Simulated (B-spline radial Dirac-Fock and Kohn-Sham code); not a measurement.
3p3/2 emission of Db⁺

System: the Db⁺ ion in the configuration [Rn] 5f14 6d2 7s2 (predicted ground configuration).

Calculated with a radial B-spline solver, using one-electron (LDA, Dirac) transition rates at Dirac-Fock energies.

| line | multipole | energy (eV) | width (meV) | share (%) |
| --- | --- | --- | --- | --- |
| M3-M4 | E1 | 713.4 | 0.212 | 0.0682 |
| M3-M5 | E1 | 1040.3 | 6.44 | 2.08 |
| M3-N1 | E1 | 3838.1 | 51.0 | 16.5 |
| M3-N2 | E2 | 4059.4 | 0.199 | 0.0643 |
| M3-N3 | E2 | 4560.6 | 0.175 | 0.0564 |
| M3-N4 | E1 | 4903.9 | 22.3 | 7.18 |
| Mγ | E1 | 4990.1 | 160 | 51.7 |
| M3-N6 | E2 | 5443.1 | 0.535 | 0.173 |
| M3-N7 | E2 | 5467.1 | 3.20 | 1.03 |
| M3-O1 | E1 | 5620.4 | 13.9 | 4.49 |
| M3-O2 | E2 | 5715.9 | 0.0500 | 0.0161 |
| M3-O3 | E2 | 5848.8 | 0.0546 | 0.0176 |
| M3-O4 | E1 | 5989.2 | 5.60 | 1.81 |
| M3-O5 | E1 | 6008.9 | 41.6 | 13.4 |
| M3-P1 | E1 | 6106.1 | 2.96 | 0.954 |
| M3-O6 | E2 | 6169.9 | 0.0557 | 0.0180 |
| M3-O7 | E2 | 6173.2 | 0.338 | 0.109 |
| M3-Q1 | E1 | 6194.6 | 0.431 | 0.139 |
| M3-P4 | E1 | 6194.9 | 0.102 | 0.0330 |
| M3-P5 | E1 | 6195.8 | 0.724 | 0.233 |

The listed lines hold 100.0 % of the radiative rate. The radiative width is 0.310 eV in the length form and 0.309 eV in the velocity form; the two differ because the transition energies are not eigenvalue differences of the potential that gave the orbitals.
